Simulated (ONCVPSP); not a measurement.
## What one change does to a pseudopotential (radon, ONCV)

- Element: Rn (Z = 86)
- Generator: ONCVPSP 4.0.1
- Type: optimised norm-conserving Vanderbilt (ONCV)
- Functional: PBE
- Relativity: scalar-relativistic
- Frozen core: [Kr] 4d10 4f14
- Valence charge: 26
- Reference configuration: 5s2 5p6 5d10 6s2 6p6
- Partial waves: 5s+6s: rc 1.05 bohr, ncon 3, nbas 7, qcut 9.2 1/bohr, 2 projectors; 5p+6p: rc 1.10 bohr, ncon 3, nbas 6, qcut 10.3 1/bohr, 2 projectors; 5d: rc 1.15 bohr, ncon 4, nbas 9, qcut 8.4 1/bohr, 2 projectors, debl 2.8 Ha
- Local potential: polynomial inside 1.05 bohr (lpopt 5, dvloc0 6 Ha)
- Core correction: Teter function, fcfact 5.25, rcfact 1.35

Change: s: rc 1.38.

Cutoffs: the cutoffs (Ha) at which the residual kinetic energy of the hardest occupied pseudo-wave falls to 1 and 0.1 mHa per electron; they do not see the model core or the augmentation charge, which bear on the density cutoff. Errors are all-electron minus pseudo energies relative to the spin-unpolarised reference configuration.

Problem. What does the change do?

Solution. The potential gets softer (46 Ha and 128 Ha → 46 Ha and 58 Ha); the errors of the 4 common tests hardly move; neither file shows a bound ghost. A larger radius leaves more room for a smooth pseudo-wave, so fewer plane waves are needed.

```tsv
quantity	base	changed
cutoff, loose	46 Ha	46 Ha
cutoff, tight	128 Ha	58 Ha
loose cutoff by channel	s 40 Ha, p 46 Ha, d 30 Ha	s 32 Ha, p 46 Ha, d 30 Ha
bound ghosts	none	none
GHOST(+) flags under 300 eV	none	none
error for 5s2 5p6 5d10 6s2 6p5, meV [ΔE 11.75 eV]	-4.4	-4.4
error for 5s2 5p6 5d10 6s2 6p4, meV [ΔE 32.13 eV]	-13	-13
error for 5s2 5p6 5d10 6s2 6p3, meV [ΔE 61.84 eV]	-27	-27
error for 5s2 5p6 5d10 6s2 6p2, meV [ΔE 101.43 eV]	-47	-46
p: phases at 1.12 bohr within 0.05 rad from the reference energy up to (Ha; the scan ends near 5)	to the end of the scan	to the end of the scan
d: phases at 1.17 bohr within 0.05 rad from the reference energy up to (Ha; the scan ends near 5)	to the end of the scan	to the end of the scan
rms error of d²Exc/dni dnj with the model core, mHa	0.96	1.59
```

Of two timed runs behind this, the shorter needed 5.6 s of wall time and the longer 5.7 s, on one thread (processor not recorded).
